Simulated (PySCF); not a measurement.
Constitutional and geometric isomers with formula CH6N2Si. Gas-phase values, no solvent. One relaxed conformer stands for each flexible species; it need not be the lowest. Strings in code marks are SMILES.

The HOMO–LUMO gap from two functionals at the same geometries (PBE0-D4/def2-TZVP), both in PySCF: PBE-D3(BJ)/def2-TZVP and PBE0-D4/def2-TZVP. 

```csv
species,PBE-D3(BJ)/def2-TZVP (eV),PBE0-D4/def2-TZVP (eV)
`[SiH](/N)=C/N`,2.37,3.98
`C=N[SiH2]N`,3.65,6.16
`C1N[SiH2]N1`,4.31,6.51
```

Over these rows, drawn at random from the members with no instability flagged (it was tested for open shells, ions and some series alone), PBE minus PBE0-D4: mean -2.11 eV, from -2.52 eV to -1.61 eV.
